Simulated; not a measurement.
Og, 118 electrons, occupied as [Rn] 5f14 6d10 7s1 7p6 6f1 (a chosen configuration; the ground configuration is not known).

Calculated with a radial shooting solver on a logarithmic mesh with Libxc functionals: scalar-relativistic Kohn-Sham, SCAN, spin-polarised, spherical densities, finite nucleus; open shells are filled with parallel spins first (spin-orbit coupling, left out, can overturn this in heavy ions); meta-GGA in the generalised Kohn-Sham scheme; Fermi nuclear charge, rms radius 6.14 fm (estimated from 0.836 A^(1/3) + 0.57 fm).

Energy parts (hartree):
| part | energy |
|---|---|
| total | -54164.2159 |
| kinetic | 75593.2826 |
| electron-nucleus | -147791.7668 |
| Hartree | 18790.2950 |
| exchange-correlation | -756.0267 |

Orbitals (lengths in bohr, moments of r in powers of bohr; <r^-3> diverges for s and p1/2; r(max) is where P^2 peaks; r(90%) holds 90 % of the orbital's charge):
orbital  occ.  eigenvalue (hartree)      <r^4>    r(max)  r(90%)    <r^-3>
1s up       1             -8191.773  4.363e-08  0.004485  0.0170         -
1s down     1             -8191.770  4.363e-08  0.004485  0.0170         -
2s up       1             -1717.388  5.086e-06   0.03066  0.0590         -
2s down     1             -1717.387  5.086e-06   0.03066  0.0590         -
2p up       3             -1235.069  7.050e-06   0.02959  0.0640    151100
2p down     3             -1235.068  7.050e-06   0.02959  0.0640    151100
3s up       1             -467.7931  0.0001841   0.08992   0.144         -
3s down     1             -467.7928  0.0001841   0.08992   0.144         -
3p up       3             -339.9049  0.0003031    0.1005   0.164     40780
3p down     3             -339.9048  0.0003031    0.1005   0.164     40780
3d up       5             -270.8335  0.0002509   0.08396   0.157      3266
3d down     5             -270.8328  0.0002509   0.08396   0.157      3266
4s up       1             -138.4356   0.003414    0.2001   0.298         -
4s down     1             -138.4350   0.003414    0.2001   0.298         -
4p up       3             -97.14790   0.006000    0.2287   0.343     12130
4p down     3             -97.14722   0.006000    0.2287   0.343     12130
4d up       5             -70.83549   0.007368    0.2321   0.363     924.0
4d down     5             -70.83427   0.007368    0.2321   0.363     924.0
4f up       7             -47.58281   0.006489    0.1950   0.353     216.2
4f down     7             -47.58129   0.006489    0.1950   0.353     216.2
5s up       1             -38.57845    0.04755    0.3965   0.572         -
5s down     1             -38.58054    0.04756    0.3965   0.572         -
5p up       3             -24.70282    0.09104    0.4619   0.673      3592
5p down     3             -24.70501    0.09108    0.4619   0.673      3592
5d up       5             -14.88105     0.1501    0.5055   0.766     248.4
5d down     5             -14.88079     0.1504    0.5055   0.766     248.4
5f up       7              -6.06732     0.2923    0.5444   0.907     45.84
5f down     7              -6.06363     0.2932    0.5443   0.907     45.85
6s up       1              -8.45548     0.7153    0.7689    1.13         -
6s down     1              -8.47188     0.7223    0.7693    1.13         -
6p up       3              -4.46173      1.757    0.9353    1.41     815.2
6p down     3              -4.48880      1.771    0.9368    1.41     812.4
6d up       5              -1.66986      5.451     1.145    1.87     40.93
6d down     5              -1.67975      5.371     1.139    1.87     41.32
6f up       1              -0.01546     161300     16.13    24.9  0.002139
7s up       1              -1.34070      18.22     1.614    2.54         -
7p up       3              -0.53509      70.34     2.163    3.57     112.4
7p down     3              -0.50904      76.65     2.200    3.65     111.4

The highest occupied level is 6f up at -0.421 eV. The electron density at the nucleus is 7.181e+07 e/bohr^3 (large components only).

Empty levels of this run are not shown, since the potential may be unsettled where no density lies.

The calculation behind this took 0.52 s of wall time on one thread (processor not recorded).
